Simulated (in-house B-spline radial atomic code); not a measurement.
Checks on a self-consistent run for an ion of nuclear charge 96.1 with 93 electrons, [Rn] 5f7. Method: Dirac-Hartree-Fock, average of configuration, Fermi nucleus of rms radius 5.81532 fm. Calculated with a B-spline radial code for spherical atoms.

```json
{"orbital": "1s1/2", "q": "2", "ε (Eh)": "-4761.35633", "<1/r>": "132.625", "<r²>": "0.000231105", "small-component weight": "0.14103"}
{"orbital": "2s1/2", "q": "2", "ε (Eh)": "-912.42933", "<1/r>": "33.8787", "<r²>": "0.00337683", "small-component weight": "0.033554"}
{"orbital": "2p1/2", "q": "2", "ε (Eh)": "-880.29184", "<1/r>": "33.822", "<r²>": "0.00230776", "small-component weight": "0.033712"}
{"orbital": "2p3/2", "q": "4", "ε (Eh)": "-705.01700", "<1/r>": "23.9618", "<r²>": "0.0034647", "small-component weight": "0.027987"}
{"orbital": "3s1/2", "q": "2", "ε (Eh)": "-237.63349", "<1/r>": "12.2742", "<r²>": "0.0218481", "small-component weight": "0.011608"}
{"orbital": "3p1/2", "q": "2", "ε (Eh)": "-222.99480", "<1/r>": "12.1743", "<r²>": "0.0195681", "small-component weight": "0.011564"}
{"orbital": "3p3/2", "q": "4", "ε (Eh)": "-181.75645", "<1/r>": "9.57063", "<r²>": "0.0256017", "small-component weight": "0.0098959"}
{"orbital": "3d3/2", "q": "4", "ε (Eh)": "-158.94494", "<1/r>": "9.45344", "<r²>": "0.019157", "small-component weight": "0.0097506"}
{"orbital": "3d5/2", "q": "6", "ε (Eh)": "-150.85062", "<1/r>": "8.95146", "<r²>": "0.020751", "small-component weight": "0.009341"}
{"orbital": "4s1/2", "q": "2", "ε (Eh)": "-64.63517", "<1/r>": "5.2536", "<r²>": "0.100338", "small-component weight": "0.0042605"}
{"orbital": "4p1/2", "q": "2", "ε (Eh)": "-57.89981", "<1/r>": "5.14334", "<r²>": "0.099633", "small-component weight": "0.0041614"}
{"orbital": "4p3/2", "q": "4", "ε (Eh)": "-46.77921", "<1/r>": "4.27738", "<r²>": "0.125182", "small-component weight": "0.0035626"}
{"orbital": "4d3/2", "q": "4", "ε (Eh)": "-36.09993", "<1/r>": "4.09446", "<r²>": "0.123308", "small-component weight": "0.0033361"}
{"orbital": "4d5/2", "q": "6", "ε (Eh)": "-34.07315", "<1/r>": "3.91862", "<r²>": "0.131334", "small-component weight": "0.0031847"}
{"orbital": "5s1/2", "q": "2", "ε (Eh)": "-16.03519", "<1/r>": "2.33365", "<r²>": "0.424917", "small-component weight": "0.0013863"}
{"orbital": "5p1/2", "q": "2", "ε (Eh)": "-13.24738", "<1/r>": "2.2236", "<r²>": "0.457654", "small-component weight": "0.0012917"}
{"orbital": "5p3/2", "q": "4", "ε (Eh)": "-10.49620", "<1/r>": "1.90559", "<r²>": "0.572575", "small-component weight": "0.0010807"}
{"orbital": "4f5/2", "q": "6", "ε (Eh)": "-19.99081", "<1/r>": "3.65535", "<r²>": "0.122131", "small-component weight": "0.0028204"}
{"orbital": "4f7/2", "q": "8", "ε (Eh)": "-19.45028", "<1/r>": "3.58952", "<r²>": "0.125946", "small-component weight": "0.0027579"}
{"orbital": "5d3/2", "q": "4", "ε (Eh)": "-6.29667", "<1/r>": "1.68403", "<r²>": "0.710689", "small-component weight": "0.00087606"}
{"orbital": "5d5/2", "q": "6", "ε (Eh)": "-5.87438", "<1/r>": "1.61569", "<r²>": "0.76029", "small-component weight": "0.00082446"}
{"orbital": "6s1/2", "q": "2", "ε (Eh)": "-3.39584", "<1/r>": "0.982286", "<r²>": "2.06605", "small-component weight": "0.0003386"}
{"orbital": "6p1/2", "q": "2", "ε (Eh)": "-2.47536", "<1/r>": "0.888519", "<r²>": "2.48897", "small-component weight": "0.00028425"}
{"orbital": "6p3/2", "q": "4", "ε (Eh)": "-1.97777", "<1/r>": "0.752935", "<r²>": "3.27318", "small-component weight": "0.00021401"}
{"orbital": "5f5/2", "q": "3", "ε (Eh)": "-1.46782", "<1/r>": "1.13325", "<r²>": "1.61211", "small-component weight": "0.00043518"}
{"orbital": "5f7/2", "q": "4", "ε (Eh)": "-1.41587", "<1/r>": "1.10475", "<r²>": "1.6989", "small-component weight": "0.00041617"}
```

Electron-electron repulsion V_ee = 11043.5689 hartree.

What total energy follows from the eigenvalues?

The eigenvalues count the repulsion twice, so E = Σqε - V_ee = -20364.665 - 11043.569 = -31408.234 hartree; the run printed -31408.234.

Does the Dirac virial theorem hold?

For a point nucleus E = -2c²Σq·w, with w the small-component weight. Here Σq·w = 0.83525 and c = 137.0360, so the ratio E/(-2c²Σq·w) is 1.001213; the finite nucleus accounts for the departure from 1.

What diamagnetic shielding (Lamb formula) and susceptibility (Langevin formula) do the radii give?

σ = (α²/3)Σq<1/r> = 851.381/(3·137.036²) = 15112 ppm, and χ = -0.79199×10⁻⁶·Σq<r²> = -39.31×10⁻⁶ cm³/mol with Σq<r²> = 49.629 bohr². Both are non-relativistic formulas without the paramagnetism of open shells; for so heavy an element the full relativistic shielding is larger by tens of per cent and can be twice as large.

Cost: the calculation behind this took 1.3 s on one thread (processor not recorded).
